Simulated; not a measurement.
Results of a calculation; reference values are marked as such.
Species: Ar IV. Configuration: [Ne] 3s2 3p3 (the NIST ground configuration). Code: a radial shooting solver on a logarithmic mesh with Libxc functionals. Model: scalar-relativistic Kohn-Sham, revPBE, spin-polarised, spherical densities, point nucleus; open shells are filled with parallel spins first.

Unscreened Slater integrals over Kohn-Sham orbitals (cm^-1). They are taken over the spin-up orbitals. Empty in this configuration: 3d.

| integral | value |
|---|---|
| F0(3p,3p) | 142730 |
| F2(3p,3p) | 72989 |
| F0(3p,3s) | 147820 |
| G1(3p,3s) | 99234 |
| F0(3p,2p) | 192590 |
| F2(3p,2p) | 36260 |
| G0(3p,2p) | 14671 |
| G2(3p,2p) | 14887 |
| F0(3p,2s) | 189760 |
| G1(3p,2s) | 11269 |
| F0(3p,3d) | 130580 |
| F2(3p,3d) | 64408 |
| G1(3p,3d) | 80609 |
| G3(3p,3d) | 49300 |
| F0(3s,3s) | 153570 |
| F0(3s,2p) | 202970 |
| G1(3s,2p) | 16334 |
| F0(3s,2s) | 200720 |
| G0(3s,2s) | 13070 |
| F0(3s,3d) | 134720 |
| G2(3s,3d) | 61783 |
| F0(2p,2p) | 535520 |
| F2(2p,2p) | 249260 |
| F0(2p,2s) | 502790 |
| G1(2p,2s) | 296060 |
| F0(2p,3d) | 163270 |
| F2(2p,3d) | 26021 |
| G1(2p,3d) | 16637 |
| G3(2p,3d) | 9362.8 |
| F0(2s,2s) | 481210 |
| F0(2s,3d) | 163000 |
| G2(2s,3d) | 14088 |
| F0(3d,3d) | 121200 |
| F2(3d,3d) | 59435 |
| F4(3d,3d) | 37735 |

Derived for the open shells (J is the average intra-shell exchange parameter used in DFT+U). 3p: J = F2/5 = 14600 cm^-1.

Cost: the calculation behind this took 0.12 s (wall time) on one thread (processor not recorded).
